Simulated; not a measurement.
```yaml
crystal:
  periodic: [false, false, false]
  atoms:
    - {symbol: W, position_ang: [-0.318469, 0.461159, -0.586104]}
    - {symbol: N, position_ang: [-0.228903, 0.264671, 1.145605]}
    - {symbol: C, position_ang: [-0.150298, -0.029160, 2.635332]}
    - {symbol: C, position_ang: [0.922340, -1.099508, 2.953762]}
    - {symbol: H, position_ang: [0.234296, 1.146945, 2.932032]}
    - {symbol: H, position_ang: [-1.108083, -0.100205, 2.966244]}
    - {symbol: H, position_ang: [1.053429, -1.099195, 4.053853]}
    - {symbol: H, position_ang: [0.705534, -1.907395, 2.607173]}
    - {symbol: H, position_ang: [2.004658, -0.667512, 2.532221]}
    - {symbol: C, position_ang: [1.847656, 0.179706, -1.083518]}
    - {symbol: H, position_ang: [2.246552, -0.681298, -0.703313]}
    - {symbol: H, position_ang: [2.242964, 1.029521, -0.972516]}
    - {symbol: H, position_ang: [1.754843, 0.271429, -2.348342]}
    - {symbol: C, position_ang: [0.233022, 2.475551, -1.277559]}
    - {symbol: H, position_ang: [0.682586, 2.903822, -0.785093]}
    - {symbol: H, position_ang: [-0.986849, 2.874185, -0.940586]}
    - {symbol: H, position_ang: [0.346354, 2.348054, -2.417207]}
    - {symbol: C, position_ang: [-2.362571, 0.026165, -1.313645]}
    - {symbol: H, position_ang: [-2.385197, -0.256636, -2.521172]}
    - {symbol: H, position_ang: [-2.915618, 1.061958, -1.162649]}
    - {symbol: H, position_ang: [-2.923844, -0.915052, -0.856486]}
    - {symbol: C, position_ang: [-0.009759, -1.683717, -1.008305]}
    - {symbol: H, position_ang: [0.825576, -2.172921, -0.771948]}
    - {symbol: H, position_ang: [0.054820, -1.746566, -2.103403]}
    - {symbol: H, position_ang: [-1.109856, -2.284488, -0.931660]}
basis:
  gaussian: {orbitals: def2-mTZVP, final_grid: {core_spheres: 5, valence_spheres: 4, degree: 11}}
magnetization: {spin_polarized: true, initial_magnetization: 0}
hamiltonian: {xc: {name: wPBEh}}
scf: {omitted_lower_state_checks: [starts]}
output: {forces: true}
```

```sh
$ dft run in.yaml --threads 2 --pin off --events-out ev --progress --plain --max-ram 22528MiB --backend cuda --devices 0, --max-vram 18GiB
```

It prints (some lines left out):

```
Functional definition: wPBEh
2235 factors; integrals over basis functions are off by at most 1.1e-3 eV
214 factors; integrals over basis functions are off by at most 2.3e-7 eV
mean field evaluation 1: about -9760.8385 eV, gradient 9.2e1 eV
mean field evaluation 2: about -9595.3335 eV, gradient 2.1e2 eV
mean field evaluation 4: about -9795.2685 eV, gradient 3.0e1 eV
mean field evaluation 8: about -9798.8639 eV, gradient 7.0e-1 eV
mean field evaluation 16: about -9799.0876 eV, gradient 2.3e-3 eV
mean field -9799.08757606 eV, -360.1098263601 hartree, gradient 3.2e-5 eV, S^2 0.000000; 0 other end points of the search recorded, 0 dependent functions left out
reference -9799.08760751 eV, -360.1098275158 hartree; 37, 37 occupied and 183, 183 virtual orbitals, 2235 factors
Total energy: -9799.08760751 eV, -360.1098275158 hartree
Atom 0 at    -0.318469     0.461159    -0.586104 Å, force     0.359737    -1.149299     1.795839 eV/Å
Atom 1 at    -0.228903     0.264671     1.145605 Å, force    -0.331862    -0.236507     0.200431 eV/Å
Atom 2 at    -0.150298    -0.029160     2.635332 Å, force     4.890913     4.757692    -3.214201 eV/Å
Atom 3 at     0.922340    -1.099508     2.953762 Å, force     4.406145    12.084939     3.687025 eV/Å
Atom 4 at     0.234296     1.146945     2.932032 Å, force    -0.890290    -3.484174     0.162443 eV/Å
Atom 5 at    -1.108083    -0.100205     2.966244 Å, force    -2.770979    -0.784328     1.257744 eV/Å
Atom 6 at     1.053429    -1.099195     4.053853 Å, force    -0.117443    -0.291922    -0.511501 eV/Å
Atom 7 at     0.705534    -1.907395     2.607173 Å, force    -2.456252    -9.747972    -3.988657 eV/Å
Atom 8 at     2.004658    -0.667512     2.532221 Å, force    -2.948180    -1.440390     0.887659 eV/Å
Atom 9 at     1.847656     0.179706    -1.083518 Å, force    -5.873210    -3.183385    -5.727845 eV/Å
Atom 10 at     2.246552    -0.681298    -0.703313 Å, force     1.440108    -1.798846     0.568819 eV/Å
Atom 11 at     2.242964     1.029521    -0.972516 Å, force     3.830878     6.422430     1.884268 eV/Å
Atom 12 at     1.754843     0.271429    -2.348342 Å, force     0.372577    -1.119777     3.046800 eV/Å
Atom 13 at     0.233022     2.475551    -1.277559 Å, force   -18.768696   -15.267234   -15.242702 eV/Å
Atom 14 at     0.682586     2.903822    -0.785093 Å, force    15.352659    14.317595    14.980153 eV/Å
Atom 15 at    -0.986849     2.874185    -0.940586 Å, force     2.945611    -0.981807    -1.340418 eV/Å
Atom 16 at     0.346354     2.348054    -2.417207 Å, force     0.125495     1.115133     1.875291 eV/Å
Atom 17 at    -2.362571     0.026165    -1.313645 Å, force    -0.788427    -0.875664    -1.948954 eV/Å
Atom 18 at    -2.385197    -0.256636    -2.521172 Å, force     0.032891     1.038497     2.889479 eV/Å
Atom 19 at    -2.915618     1.061958    -1.162649 Å, force     0.551043    -2.156633    -0.286332 eV/Å
Atom 20 at    -2.923844    -0.915052    -0.856486 Å, force     1.004501     2.349154    -0.581828 eV/Å
Atom 21 at    -0.009759    -1.683717    -1.008305 Å, force    -6.677456     0.952662    -2.532560 eV/Å
Atom 22 at     0.825576    -2.172921    -0.771948 Å, force     2.982030    -2.165569     1.867113 eV/Å
Atom 23 at     0.054820    -1.746566    -2.103403 Å, force     0.107421     0.484914    -0.316137 eV/Å
Atom 24 at    -1.109856    -2.284488    -0.931660 Å, force     3.220785     1.160490     0.588068 eV/Å
Dipole moment:    -0.028739     0.125661     0.417971 e Å
Checks for a lower state left out: starts
```

It took 5.5 s on 2 threads of AMD EPYC 7R13 on a shared host and a share (18 GiB) of an NVIDIA H100 80GB HBM3, peak host memory 0.94 GiB.

In the def2 sets W takes a core potential; there is no spin–orbit coupling.
